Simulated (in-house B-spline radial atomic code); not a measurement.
A run on B- that did not converge. Method: non-relativistic TPSSh, spin-polarised, spherical fractional occupations, exact exchange averaged over the configuration, point nucleus; computed with an all-electron radial atomic-structure program (B-spline basis).

Command:
```bash
python run_scf.py task.json out
```
Settings:
```
Z                5
configuration    [He] 2s2 2p2
hamiltonian      nr
method           tpssh
spin_polarised   True
exact_exchange   averaged over the configuration
```

First and last ten iterations of the last attempt (damped for 15 steps, keeping 80 % of the old Fock matrix, then DIIS):
```
 iter        energy (Eh)    residual
    1         -24.343309    3.21e-02
    2         -24.439143    5.67e-02
    3         -24.533661    4.13e-02
    4         -24.594714    2.93e-02
    5         -24.632293    1.99e-02
    6         -24.654077    1.25e-02
    7         -24.665906    8.17e-03
    8         -24.672036    5.54e-03
    9         -24.332425    3.73e-02
   10         -24.641681    1.76e-02
  111         -24.328435    3.70e-02
  112         -24.329809    3.67e-02
  113         -24.329656    3.67e-02
  114         -24.330865    3.65e-02
  115         -24.330957    3.63e-02
  116         -24.330245    3.64e-02
  117         -24.329802    3.65e-02
  118         -24.327346    3.71e-02
  119         -24.616092    2.54e-02
  120         -24.605454    2.79e-02
 not converged after 120 iterations
```

The smallest residual met was 5.3e-03; the threshold is about 1e-07. No energy from this run should be used. Time taken, with all properties: 1.1 s on 1 thread of Intel(R) Xeon(R) 6975P-C, on a shared host.
